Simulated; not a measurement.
# 1,2-elimination

Start structure (CH3BClF, closed shell), relaxed at PBE0-D4/def2-TZVP:

| atom | x (Å) | y (Å) | z (Å) |
| --- | --- | --- | --- |
| B1 | 0.5014 | -0.1959 | 0.6249 |
| F2 | 1.0340 | -1.3797 | 0.8598 |
| C3 | -0.4221 | 0.0623 | -0.5963 |
| H4 | -0.4764 | -0.7972 | -1.2655 |
| Cl5 | 0.8842 | 1.0750 | 1.7822 |
| H6 | -0.0879 | 0.9385 | -1.1579 |
| H7 | -1.4332 | 0.2969 | -0.2473 |

The step: CH₃BClF ([CH3][B]([F])[Cl]) → CH₂BCl ([CH2][B][Cl]) + HF; bonds formed: F2–H4; bonds broken: B1–F2, C3–H4. Basis: def2-TZVPP and def2-QZVPP; cores frozen in the correlated methods. Extrapolation: Hartree–Fock as exp(−7.88 √X), correlation as X^−2.97. Energies below are by CCSD(T) at an estimated basis limit (MP2 extrapolated from triple and quadruple zeta, plus CCSD(T) − MP2 in triple zeta).

Problem. What are the electronic barrier and the energy of the step, from the start structure to the end structure? (An estimate is asked for; the value comes from the calculation.)

Solution. The calculation gives: Barrier 388.0 kJ/mol; step energy 337.9 kJ/mol (uphill); reverse barrier, their difference, 50.1 kJ/mol. Barrier and step energy count from the start structure, the reverse barrier from the end structure.

The saddle point: One imaginary mode of 604i cm⁻¹.
```
 pair  start (Å)  saddle (Å)  end (Å)
F2–H4       2.67        1.03     0.94
B1–F2       1.32        1.73     3.17
C3–H4       1.09        1.74     1.99
```

Zero-point energy (harmonic, PBE0-D4): ZPE is 116.7 kJ/mol at the start and 101.9 kJ/mol at the saddle, so the barrier goes from 388.0 to 373.2 kJ/mol.

No T1 diagnostic of these runs exceeds 0.013.

Labels in which every atom is bracketed show which atoms are joined, not bond orders.

For scale, one of the runs: CCSD(T)/def2-TZVPP, 177 basis functions, launched by `dft run in.yaml --threads 2 --pin off --events-out ev --progress --plain --max-ram 4352MiB`. The run took 40 s on 2 CPU threads of an Intel Xeon Platinum 8259CL (shared host), with 1.7 GiB of host memory at its peak.
